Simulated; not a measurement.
PBE against B3LYP (VWN5) for Mo(O)2(OH)2 (SMILES [O]=[Mo](=[O])([OH])[OH]), multiplicity 1. Each level is taken at its own relaxed geometries (where no basis is named, def2-TZVP with def2 ECPs; DFT functionals carry a dispersion term only where D3 is named).

The structure compared is the lowest at B3LYP (VWN5) among those that both levels reach and that pass the checks made (modes over 15 cm⁻¹, clear bonding, no singlet with degenerate open orbitals and, where defined, T1 under 0.022 for singlets or 0.03 for open shells and <S²> within 0.1 of the pure value). Its geometry at B3LYP (VWN5):

```xyz
7

Mo     0.3782    -0.0287     0.0174
O      1.4514     0.4603    -1.1917
O      1.2508    -0.6655     1.3157
O     -0.7775    -1.3617    -0.6429
H     -0.8944    -1.5563    -1.5797
O     -0.6193     1.4674     0.5788
H     -0.7891     1.6844     1.5024
```
Charge 0, spin multiplicity 1.

```json
[
 {"quantity": "[O]=[Mo](=[O])([OH])[OH] (Cs) above [O]=[Mo](=[O])([OH])[OH] (C2) [another conformation or arrangement] (kcal/mol)", "PBE": "0.5", "B3LYP (VWN5)": "0.5", "PBE − B3LYP (VWN5)": "0.0"},
 {"quantity": "mean O–H bond (Å)", "PBE": "0.973", "B3LYP (VWN5)": "0.964", "PBE − B3LYP (VWN5)": "+0.009"},
 {"quantity": "shortest O–Mo bond (Å)", "PBE": "1.701", "B3LYP (VWN5)": "1.689", "PBE − B3LYP (VWN5)": "+0.012"},
 {"quantity": "longest O–Mo bond (Å)", "PBE": "1.892", "B3LYP (VWN5)": "1.884", "PBE − B3LYP (VWN5)": "+0.008"},
 {"quantity": "highest mode (cm⁻¹)", "PBE": "3729", "B3LYP (VWN5)": "3829", "PBE − B3LYP (VWN5)": "-100"},
 {"quantity": "harmonic zero-point energy (kcal/mol)", "PBE": "19.97", "B3LYP (VWN5)": "20.46", "PBE − B3LYP (VWN5)": "-0.49"}
]
```

From some starts the two end differently, for example:
- positions of Mo1 and O3 exchanged: PBE gives same bonds (Cs minimum); B3LYP (VWN5) gives formed O–O (bonds: 2 H–O, 4 Mo–O, 1 O–O) (C2v minimum, +111.6 kcal/mol above the structure compared). B3LYP (VWN5) reaches the first structure from another start.

Energy differences are electronic, without zero-point terms. The ab initio and DFT runs are restricted. Only some starts were tried; other isomers or loose complexes may lie lower. Modes are matched by rank, not by symmetry. 

B3LYP (VWN5) is itself an approximate functional, so these are differences between two approximations. Differences are taken before rounding.
Like structures have the same bonds, angles within 12° and torsions within 30°; open shells and d-metal species must also agree within 0.045 Å and 12 % in the top mode, and such a diatomic may not be both longer by over 0.015 Å and stiffer by over 3 % at one level, to screen out the grossest mismatches of electronic state.
Bonds are judged by distance (1.2 times the sum of covalent radii, 1.32 for bridging hydrogen, 1.5 where pieces are held stiffly; atoms across a flat four-ring of two O, N, S or halogen bridges, and doubly bridged s-block atoms, are not joined).
